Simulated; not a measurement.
Values are calculated unless marked as measured or tabulated.
All-electron atom: the berkelium ion Bk76+ in [Ar] 3d3. Level of theory: scalar-relativistic Kohn-Sham, SCAN, spin-polarised, spherical densities, finite nucleus; open shells are filled with parallel spins first (spin-orbit coupling, left out, can overturn this in heavy ions); meta-GGA in the generalised Kohn-Sham scheme; Fermi nuclear charge, rms radius 5.82 fm (estimated from 0.836 A^(1/3) + 0.57 fm) (a radial shooting solver on a logarithmic mesh with Libxc functionals). Some entries of the table are withheld. Estimate them.

orbital,occ.,eigenvalue (Ry),r(max) (bohr),<r> (bohr)
1s up,1,-10185.53,0.007357,0.01260
1s down,1,-10185.47,0.007357,0.01260
2s up,1,-2316.163,0.04431,0.05255
2s down,1,-2314.123,0.04429,0.05251
2p up,3,-1972.479,0.03843,0.04962
2p down,3,-1970.680,0.03840,0.04957
3s up,1,-889.7729,0.1229,0.1306
3s down,1,-887.1569,0.1229,0.1308
3p up,3,-792.0448,0.1256,(1)
3p down,3,-789.5349,0.1257,(2)
3d up,3,-724.8740,0.1015,0.1202

Answer. 
(1) 3p up <r> (bohr): 0.1338
(2) 3p down <r> (bohr): 0.1340

The calculation behind this took 0.14 s of wall time on one thread (processor not recorded).
